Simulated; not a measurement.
Ligand exchange: B(CH3)2(NH2) + SiH(NH2)2(SiH3) → B(CH3)2(SiH3) + SiH(NH2)3

Species: B(CH3)2(NH2), singlet; SiH(NH2)2(SiH3), singlet; B(CH3)2(SiH3), singlet; SiH(NH2)3, singlet. The partners trade NH2 for SiH3: B–NH2 and Si–SiH3 bonds give way to B–SiH3 and Si–NH2.

Shapes, held fixed at every level: PBE0-D4/def2-TZVP. Flexible molecules stand in one conformer, not always the lowest. Programs: an electronic-structure code. The zero-point and thermal change to 298 K, harmonic and unscaled (PBE0-D4/def2-TZVP), is -5.1 kJ/mol.

Estimate ΔH(298 K) of this reaction.

The highest level, CCSD(T)/CBS estimate, gives ΔH(298 K) = +69.0 kJ/mol; the levels span +69.0 to +89.3. The column of differences is taken from that level and isn't an error. No measured value is set beside it here. The CBS estimate extrapolates MP2 from def2-TZVPP and def2-QZVPP and adds CCSD(T) − MP2 in the triple-zeta set, cores frozen.

```json
{"level": "HF/def2-SVP", "kind": "Hartree–Fock", "ΔH(298 K) (kJ/mol)": "+79.1", "less CCSD(T)/CBS estimate": "+10.1"}
{"level": "B3LYP-D4/def2-TZVPP", "kind": "global hybrid", "ΔH(298 K) (kJ/mol)": "+74.2", "less CCSD(T)/CBS estimate": "+5.2"}
{"level": "BHLYP-D4/def2-TZVPP", "kind": "global hybrid", "ΔH(298 K) (kJ/mol)": "+70.4", "less CCSD(T)/CBS estimate": "+1.4"}
{"level": "PBE0-D4/def2-TZVPP", "kind": "global hybrid", "ΔH(298 K) (kJ/mol)": "+77.3", "less CCSD(T)/CBS estimate": "+8.3"}
{"level": "wB97X-V/def2-TZVPP", "kind": "range-separated hybrid", "ΔH(298 K) (kJ/mol)": "+70.7", "less CCSD(T)/CBS estimate": "+1.7"}
{"level": "MP2/def2-TZVPP", "kind": "perturbation theory", "ΔH(298 K) (kJ/mol)": "+69.0", "less CCSD(T)/CBS estimate": "0.0"}
{"level": "CCSD/def2-SVP", "kind": "coupled cluster or CI", "ΔH(298 K) (kJ/mol)": "+89.3", "less CCSD(T)/CBS estimate": "+20.3"}
{"level": "CCSD(T)/CBS estimate", "kind": "coupled cluster or CI", "ΔH(298 K) (kJ/mol)": "+69.0", "less CCSD(T)/CBS estimate": "0.0"}
```

Run times: 28 of the runs behind this (inputs of 11 to 13 atoms) took 2.1 s to 3.2 min of wall time each (median 5.5 s), on 2 to 4 threads of Arm Neoverse V1 or Arm Neoverse V2 (where recorded). Among them: PBE0-D4/def2-TZVPP single point (4 runs), 2.2 to 5.5 s each; CCSD(T)/def2-SVP single point (4 runs), 2.7 to 5 s each; wB97X-V/def2-TZVPP single point (4 runs), 5.5 to 10 s each; PBE0-D4/def2-TZVP vibrational analysis (4 runs), 89 s to 3.2 min each. Each time covers all that its run computed. Some hosts were shared, and the program was a development build.
